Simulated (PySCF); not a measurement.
An unknown is described by computed data only.

Formula: C2H5BrOSi.

- 13C NMR: chemical shifts (computed TMS as zero) by class: 247.3 (1 C), 40.9 (1 C) ppm [GIAO PBE/pcSseg-2]
- 1H NMR: chemical shifts (computed TMS as zero) by class: 5.00 (2 H), 2.65 (3 H) ppm [GIAO PBE/pcSseg-2]
- Rotational structure: rotational constants A, B, C: 5.603, 1.176, 0.990 GHz [PBE0-D3(BJ)/def2-SVP]
- NMR, other nuclei: isotropic shieldings of nuclei other than C and H, by class: -460 (1 O), 384 (1 Si), 2651 (1 Br) ppm [GIAO PBE/pcSseg-2]
- UV, first state: lowest singlet excitation: 3.60 eV (345 nm, f = 0.001) [TDDFT CAM-B3LYP/def2-SVPD]
- Dipole: 1.38 D [CAM-B3LYP/def2-SVPD]
- Valence photoelectron: vertical ionisation energy: 9.46 eV [ΔSCF CAM-B3LYP/def2-SVPD]
- Polarisability: 75.8 au [CAM-B3LYP/def2-SVPD]
- UV, strongest line: among the 10 lowest singlet transitions: S8 at 7.46 eV (166 nm, f = 0.119) [TDDFT CAM-B3LYP/def2-SVPD]
- Triplet: lowest triplet excitation (Tamm–Dancoff): 2.96 eV [TDA CAM-B3LYP/def2-SVPD]

Gas-phase values; electronic properties from PySCF, density fitting. Levels stand in brackets. The structure is a single PBE0-D3(BJ)/def2-SVP conformer in the gas phase; no vibrational or solvent corrections. The calculation is non-relativistic and has no spin–orbit coupling, an omission that weighs most on bromine. NMR classes are plain means over equivalent atoms (diastereotopic ones count apart unless rotation or inversion swaps them), as if these changed places fast.

Task: Propose a structure and show how it fits.

Result: Numbering: `[CH3:1][C:2](=[O:3])[SiH2:4][Br:5]`. Its formula, C2H5BrOSi, gives 1 degree of unsaturation: 0 rings and 1 π bond in the structure found. 2 carbons fall into 2 classes; from least to most shielded: carbonyl carbon [C2] (247.3 ppm), methyl carbon next to a carbonyl [C1] (40.9 ppm). Hydrogen classes from least to most shielded: 2 H on an SiH2 silicon, Si4 (5.00 ppm), 3 H on a methyl carbon next to a carbonyl, C1 (2.65 ppm, a mean of values up to 0.8 ppm apart in this geometry). The other shieldings belong to: -460 ppm, carbonyl oxygen [O3]; 384 ppm, SiH2 silicon [Si4]; 2651 ppm, bromine bonded to Si [Br5]. S1 is mainly HOMO→LUMO (weight 0.94); the largest Löwdin shares of the orbital it empties are 0.46 on the carbonyl oxygen, 0.17 on the carbonyl carbon, 0.12 on the bromine bonded to Si and 0.11 on the SiH2 silicon, of the orbital it fills 0.37 on the carbonyl carbon, 0.30 on the carbonyl oxygen, 0.13 on the SiH2 silicon and 0.08 on the methyl carbon next to a carbonyl. By its constants the optimised geometry is an asymmetric top. Structure: `CC(=O)[SiH2]Br`. Computed isomers that give other values at the same levels: `[SiH3]O/C=C\Br` (rotational constant A: 4.373 GHz; this holds for the one conformer computed); `C=CO[SiH2]Br` (lowest singlet excitation: 6.57 eV (189 nm, f = 0.083)). The assignments are read from this structure; whether some other isomer fits the data as well wasn't checked.

Conformer computed: `[CH3:1][C:2](=[O:3])[SiH2:4][Br:5]`: C1–C2–Si4–Br5 -1°.

Wall-clock times with 10 atoms in the input: PBE0-D3(BJ)/def2-SVP geometry optimisation (2 runs), 42 s to 2.3 min each; TDDFT CAM-B3LYP/def2-SVPD (2 runs), 42 s to 3.7 min each; PBE/pcSseg-2 NMR shielding, 2.4 min. They ran on one thread of Arm Neoverse V2 or Intel Xeon at 2.5 GHz (where recorded). Each time covers all that its run computed. Some hosts were shared, so the times are rough.
